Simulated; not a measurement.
Pulling on the Bi1–H2 bond in BiBrH2 (SMILES [Br][BiH2]) (multiplicity 1 held, fragments rigid). Energies count from the point at 1.801 Å.
Geometry at that point (charge 0, multiplicity 1):
```xyz
4

Bi    -0.434    -0.486     0.405
H     -1.899    -0.157    -0.590
H     -0.035    -1.880    -0.664
Br     1.084     1.211    -0.923
```

R- and RO- levels are restricted; in cc, def2 and unpolarised 6-31G sets they are followed outwards from rest. Unrestricted levels (U-) break spin symmetry where that is lower. Active spaces are followed from a long bond inwards. Levels need not reach the same state.

Frozen-core correlation. Filled d and f shells under p-block atoms count as core.

Run with Gaussian orbitals. Each number belongs to the level named beside it. In def2 rows elements past Kr take small-core potentials, without spin–orbit coupling.

```json
[
 {"level": "U-HF/def2-TZVPP", "energy at R = 5.764 Å (kcal/mol)": "39.57"},
 {"level": "R-PBE/def2-TZVPP", "energy at R = 5.764 Å (kcal/mol)": "88.04"},
 {"level": "U-PBE/def2-TZVPP", "energy at R = 5.764 Å (kcal/mol)": "60.45"},
 {"level": "R-B3LYP/def2-TZVPP", "energy at R = 5.764 Å (kcal/mol)": "98.13"},
 {"level": "R-wB97X-V/def2-TZVPP", "energy at R = 5.764 Å (kcal/mol)": "133.33"},
 {"level": "U-MP2/def2-TZVPP", "energy at R = 5.764 Å (kcal/mol)": "___"},
 {"level": "R-CCSD(T)/def2-TZVPP", "energy at R = 5.764 Å (kcal/mol)": "48.14"},
 {"level": "FIC-MRCISD on CASSCF(2,2)/def2-TZVPP", "energy at R = 5.764 Å (kcal/mol)": "59.75"},
 {"level": "FIC-MRCISD+Q on CASSCF(2,2)/def2-TZVPP", "energy at R = 5.764 Å (kcal/mol)": "60.66"}
]
```

The R-CCSD(T) value lies well below the multireference ones because coupled cluster on a closed-shell reference breaks down this far out and its curve turns over: that is a failure of the method, not the bond's true energy.

### Question
Complete the blanks.

### Answer

- U-MP2/def2-TZVPP, energy at R = 5.764 Å (kcal/mol): 56.89

Doubts at one or more of the structures used: a spin-contaminated determinant (U-HF/def2-TZVPP, U-PBE/def2-TZVPP, U-MP2/def2-TZVPP); a restricted determinant that unrestricted orbitals would lower (R-PBE/def2-TZVPP, R-B3LYP/def2-TZVPP, R-wB97X-V/def2-TZVPP, R-CCSD(T)/def2-TZVPP); other coupled-cluster roots lie near (R-CCSD(T)/def2-TZVPP); T1 above 0.05 (R-CCSD(T)/def2-TZVPP).
